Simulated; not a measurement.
`O=C[Se][GeH3]` + BH₃ → `B[Se]C=O` + GeH₄  (formal exchange of groups at the Se–Ge bond)

Gas-phase electronic energies from the program, PBE0-D4/def2-TZVP geometries. CBS: MP2 limit from def2 TZ/QZ plus the TZ coupled-cluster correction, frozen cores. This one scheme is used for every species. Functionals use def2-TZVPP. For Ge, Se outer-core shells are correlated without core-valence functions, which leaves a few kJ/mol of doubt a bond. Scalar relativity is left out up to krypton. Each species was taken in one conformer, which may not be the lowest.

Q: Is it downhill or uphill in electronic energy at CCSD(T)/CBS, and by how much? (An estimate is asked.)

A: The calculation gave: Downhill: ΔE = -33.4 kJ/mol.

Q: What do these levels give: r2SCAN-D4, ωB97M-V, r2SCAN, PBE0, MP2/def2-TZVPP, CCSD/def2-TZVPP, CCSD(T)/def2-TZVPP, HF/def2-QZVPP, SCS-MP2/def2-QZVPP, HF/CBS(def2), MP2/CBS(def2), CCSD/CBS(def2)? (Estimate.)

A: The calculation gave: r2SCAN-D4 -38.4, ωB97M-V -32.1, r2SCAN -39.1, PBE0 -39.5, MP2/def2-TZVPP -31.1, CCSD/def2-TZVPP -32.8, CCSD(T)/def2-TZVPP -35.2, HF/def2-QZVPP -18.5, SCS-MP2/def2-QZVPP -28.1, HF/CBS(def2) -18.5, MP2/CBS(def2) -29.3, CCSD/CBS(def2) -31.1 kJ/mol.

Largest T1 diagnostic among the species: 0.016.

In def2-TZVPP, CCSD(T) changes the Hartree–Fock value by −17.4 kJ/mol (the triples alone add −2.4 kJ/mol) and MP2 changes it by −13.2 kJ/mol. From PBE to PBE0 (25 % exact exchange), in def2-TZVPP and without D4, ΔE moves by +5.5 kJ/mol. The D4 term adds +4.8 kJ/mol with B3LYP and +2.6 kJ/mol with PBE0; it sums over pairs of atoms, weighted by their polarisabilities, and B3LYP, whose exchange is more repulsive, gets the larger term.

B3LYP here is the variant with VWN-RPA as its local correlation; programs differ in this.

Wall-clock times of runs on species here (4 to 8 atoms): PBE0-D4/def2-TZVPP single point (4 runs), 0.45 to 4.1 s each; wB97M-V/def2-TZVPP single point (4 runs), 1.5 to 15 s each; PBE0-D4/def2-TZVP relaxation (4 runs), 2 to 52 s each; CCSD(T)/def2-TZVPP single point (4 runs), 0.85 s to 2.7 min each. They ran on 2 to 4 threads of Arm Neoverse V1 or Arm Neoverse V2 (where recorded). Some hosts were shared with other jobs. The program was a development build.
